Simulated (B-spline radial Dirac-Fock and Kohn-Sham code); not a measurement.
Np³⁴⁺: scattering cross sections and density moments

System: Np³⁴⁺, [Kr] 4d10 4f13.

Calculated with a radial atomic solver, using configuration-average Dirac-Fock orbitals.

```
Sum of ⟨r⟩                          : 13.26 bohr
Sum of ⟨r²⟩                         : 4.350 bohr²
Sum of ⟨1/r⟩                        : 760.96 per bohr
Langevin diamagnetic susceptibility : -3.45 × 10⁻⁶ cm³/mol
Lamb shielding (α²/3)Σ⟨1/r⟩         : 13510 ppm
```

Coherent scattering is the Thomson cross section weighted by f₀², without anomalous dispersion; incoherent scattering is Klein-Nishina weighted by S. The Lamb formula is the non-relativistic shielding expression. Electron correlation is left out. A dash stands where the photon energy is too low for the approximation behind that column; near and below the binding energies the other columns are rough too.

```
hν (keV)  coherent (b)  incoherent (b)  incoherent per electron (b)
       2          2283               –                            –
       5          2126               –                            –
  8.0478          1875               –                            –
 17.4793          1084           7.849                        0.133
      20         935.3           9.085                        0.154
      30         570.4           13.13                        0.223
     100         95.34           21.60                        0.366
    1000         1.439           12.23                        0.207
```

Incoherent scattering overtakes coherent scattering between 100 and 1000 keV.
